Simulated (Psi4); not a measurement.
C2H6Ga, charge +1, singlet, at a GFN2-xTB geometry (such geometries of metal compounds can be far from the true shape). Base run: Psi4 with PBE/def2-TZVPD.

Here is a job for Psi4.
```
memory 2 GB

molecule {
1 1
  Ga    0.00343485    0.00337051    0.00482448
  C     1.58503283    0.21715874   -1.29447404
  H     2.25215008   -0.64381302   -1.17960578
  H     2.11754032    1.14411141   -1.05677161
  H     1.19097950    0.25742562   -2.31550438
  C    -1.59522274   -0.22715778    1.28016163
  H    -2.11010415   -1.15933422    1.02453176
  H    -2.27066760    0.62564235    1.15359667
  H    -1.22523915   -0.26852386    2.31006886
}

set basis def2-tzvpd

energy('pbe')
print_variables()
```

Variants of this job, named by their change:

| change | ΔE vs base (mEh) | basis functions | orbitals kept | SCF cycles |
|---|---|---|---|---|
| base | 0.000 | 182 | 182 | 9 |
| s_tolerance = 1e-2 (with s_orthogonalization canonical) | ___ | 182 | ___ | 9 |
| s_orthogonalization = symmetric | 0.000 | 182 | 182 | 9 |
| s_tolerance = 1e-5 (with s_orthogonalization canonical) | 0.000 | 182 | 182 | 9 |
| s_tolerance = 1e-4 (with s_orthogonalization canonical) | 0.113 | 182 | 178 | 9 |
| s_tolerance = 1e-3 (with s_orthogonalization canonical) | 0.216 | 182 | 174 | 9 |
| s_orthogonalization = partialcholesky | 0.000 | 182 | 182 | 9 |
| puream = off | ___ | ___ | ___ | 9 |
| s_tolerance = 1e-6 (with s_orthogonalization canonical) | 0.000 | 182 | 182 | 9 |

Question: Complete the blanks.

Answer: 
- s_tolerance = 1e-2 (with s_orthogonalization canonical), ΔE vs base (mEh): 8.635
- s_tolerance = 1e-2 (with s_orthogonalization canonical), orbitals kept: 157
- puream = off, ΔE vs base (mEh): -5.372
- puream = off, basis functions: 202
- puream = off, orbitals kept: 202
